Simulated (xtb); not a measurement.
Cl$_{2}$Hg, charge -1, doublet, at a GFN2-xTB geometry (such geometries of metal compounds can be far from the true shape) (a state made from the parent by changing its charge; the spin is typed, not shown lowest); GFN2-xTB in xtb 6.7.1.

A correct input:

The xtb input:
```
$ xtb mol.xyz --gfn 2 --chrg -1 --uhf 1 --json

# file mol.xyz
3

Hg    -0.28663618     0.03504313    -0.28588197
Cl     2.45934715     0.35023145    -1.06391631
Cl    -1.11047102    -0.51514028     2.40924324
```

It converges to -10.20771 Eh.

Edit:
```diff
-$ xtb mol.xyz --gfn 2 --chrg -1 --uhf 1 --json
+$ xtb mol.xyz --gfn 3 --chrg -1 --uhf 1 --json
```

Predict the outcome of the edited job.

--gfn 3 names no method. The program accepts it and gives the same energy as the correct input, -10.20771 Eh, so here the slip does no harm.

Edit:
```diff
-$ xtb mol.xyz --gfn 2 --chrg -1 --uhf 1 --json
+$ xtb mol.xyz --gfn 2 --chrg -1 --uhf 2 --json
```

What happens when this is run?

--uhf was given the multiplicity, not the number of unpaired electrons. The program accepts it and gives the same energy as the correct input, -10.20771 Eh, so here the slip does no harm.

Edit:
```diff
-Cl    -1.11047102    -0.51514028     2.40924324
+CI   -1.11047102   -0.51514028    2.40924324
```

What does the program do after this edit?

The element symbol of atom 3 was typed as CI. The program stops before any SCF cycle: `-1- Error: Cannot map symbol to atomic number`.

Edit:
```diff
-$ xtb mol.xyz --gfn 2 --chrg -1 --uhf 1 --json
+$ xtb mol.xyz --gfn 2 --chrg 0 --uhf 1 --json
```

Predict the outcome of the edited job.

The charge was typed as 0. The run ends without an error, but with the wrong result: -9.89576 Eh against -10.20771 Eh for the correct input (195.7 kcal/mol). Signs: gap 0.88 eV in place of 6.78 eV; gradient norm 0.042 Eh/bohr in place of 0.000 Eh/bohr.
